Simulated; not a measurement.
The numbers below are computed, except where a source is named.
Ionisation of the berkelium ion Bk2+, [Rn] 5f9, to Bk3+, [Rn] 5f8, under several functionals. Dirac Kohn-Sham, spin-unpolarised, spherical densities, finite nucleus; open shells fill j = l - 1/2 first; a radial shooting solver on a logarithmic mesh with Libxc functionals.

exchange-only LDA: E(Bk2+) (hartree) -32172.4129; Exc (hartree) -502.1232; IE (eV) 22.066; -e(HOMO) (eV) 15.295; <r> HOMO (bohr) 1.265; IE error (eV) +0.466
LDA (Slater exchange, Perdew-Wang correlation): E(Bk2+) (hartree) -32182.7694; Exc (hartree) -512.5797; IE (eV) 23.678; -e(HOMO) (eV) 16.826; <r> HOMO (bohr) 1.255; IE error (eV) +2.078
OLYP: E(Bk2+) (hartree) -32208.6246; Exc (hartree) -538.8596; IE (eV) 23.616; -e(HOMO) (eV) 16.704; <r> HOMO (bohr) 1.248; IE error (eV) +2.016
LDA (Slater exchange, Perdew-Zunger correlation): E(Bk2+) (hartree) -32182.7828; Exc (hartree) -512.5932; IE (eV) 23.674; -e(HOMO) (eV) 16.824; <r> HOMO (bohr) 1.255; IE error (eV) +2.074
SOGGA: E(Bk2+) (hartree) -32190.1111; Exc (hartree) -519.9871; IE (eV) 23.349; -e(HOMO) (eV) 16.492; <r> HOMO (bohr) 1.254; IE error (eV) +1.749

NIST Atomic Spectra Database: 21.6 eV (semi-empirical). Closest: exchange-only LDA. The Delta-SCF values span 1.61 eV, the total energies 36.21 hartree. The highest occupied level is 5f7/2. Spin polarisation and multiplet splitting are left out, so open shells lie too high by an amount that depends on their filling.

Beside tabulated values, note that spin-unpolarised runs miss the spin-polarisation part of the exchange energy of open shells.

Cost: 10 timed runs behind this needed 0.1 to 0.12 s of wall time each (median 0.11 s), on one thread (processor not recorded).
